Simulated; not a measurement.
CH₆GeN₂O, SMILES `[NH2][GeH]1[NH]C[O]1`. Charge 0, multiplicity 1. The structure was optimised at the PBE0-D4/def2-TZVP level. It is one conformer, not always the lowest.

```xyz
11

N    -0.320    0.807    1.970
Ge   -0.699    0.115    0.358
N     0.524   -1.052   -0.395
C     0.715   -0.093   -1.492
O    -0.013    1.040   -1.034
H    -0.990    0.749    2.717
H     0.632    0.842    2.294
H    -2.217   -0.135    0.328
H     0.281   -1.993   -0.671
H     0.318   -0.454   -2.451
H     1.770    0.176   -1.623
```

(1) What is the dipole moment at r2SCAN/def2-TZVPP? (An estimate is asked.)

(2) And with PBE, B3LYP, ωB97M-V? (Best estimate.)

(3) Give the Mulliken charges with r2SCAN, PBE, ωB97M-V in def2-TZVPP. (Best estimate.)

## Answers

(1) The calculation gave: 2.57 D, with components (-0.87, -1.87, 1.53) D in this frame, pointing from negative to positive charge.

(2) The calculation gave: PBE 2.50 D, B3LYP 2.62 D, ωB97M-V 2.66 D.

(3) Computed: 
```tsv
atom	r2SCAN	PBE	ωB97M-V
N1	-0.44	-0.38	-0.36
Ge2	0.61	0.50	0.60
N3	-0.44	-0.36	-0.39
C4	0.27	0.10	0.08
O5	-0.47	-0.39	-0.46
H6	0.16	0.15	0.12
H7	0.17	0.16	0.13
H8	-0.03	-0.03	0.00
H9	0.13	0.13	0.10
H10	0.03	0.07	0.09
H11	0.03	0.07	0.09
```

B3LYP here is the variant with VWN-RPA as its local correlation; programs differ in this.

Wall times of runs on this molecule (11 atoms): PBE0-D4/def2-TZVPP single point, 3.3 s; wB97M-V/def2-TZVPP single point, 13 s; PBE0-D4/def2-TZVP relaxation, 37 s. They ran on 4 threads of Arm Neoverse V1. The hosts were shared, and the program was a development build.
